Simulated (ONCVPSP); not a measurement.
# gallium: ONCV pseudisation with LDA (Perdew-Zunger), scalar-relativistic reference atom.

- Element: Ga
- Generator: ONCVPSP 4.0.1
- Type: optimised norm-conserving Vanderbilt (ONCV)
- Functional: LDA (Perdew-Zunger)
- Relativity: scalar-relativistic
- Frozen core: [Ar]
- Valence charge: 13
- Reference configuration: 3d10 4s1.5 4p1.5
- Partial waves: 4s: rc 1.80 bohr, ncon 4, nbas 8, qcut 4.3 1/bohr, 2 projectors, debl 2.8 Ha; 4p: rc 1.75 bohr, ncon 4, nbas 7, qcut 5 1/bohr, 2 projectors, debl 1.3 Ha; 3d: rc 0.65 bohr, ncon 4, nbas 7, qcut 13.7 1/bohr, 1 projector
- Local potential: polynomial inside 0.60 bohr (lpopt 5, dvloc0 4 Ha)
- Core correction: Teter function, fcfact 2.25, rcfact 1.25

All-electron outer shells of the reference configuration (LDA (Perdew-Zunger), scalar-relativistic, ld1.x):

```json
{"shell": "3s", "level (eV)": "-148.42", "outermost node (bohr)": "0.27", "outermost maximum (bohr)": "0.56"}
{"shell": "3p", "level (eV)": "-99.64", "outermost node (bohr)": "0.24", "outermost maximum (bohr)": "0.56"}
{"shell": "3d", "level (eV)": "-20.36", "outermost node (bohr)": "–", "outermost maximum (bohr)": "0.53"}
{"shell": "4s", "level (eV)": "-9.75", "outermost node (bohr)": "0.81", "outermost maximum (bohr)": "1.87"}
{"shell": "4p", "level (eV)": "-3.14", "outermost node (bohr)": "0.87", "outermost maximum (bohr)": "2.47"}
```

Problem. Does this generation succeed?

Solution. No. ONCVPSP 4.0.1 stopped with "oncvpsp: lschvkbb ERROR 2 1 100": the bound-state solver with the separable projectors failed.

Cost: the ONCVPSP run behind this lasted 1 s of wall time on one thread (processor not recorded).
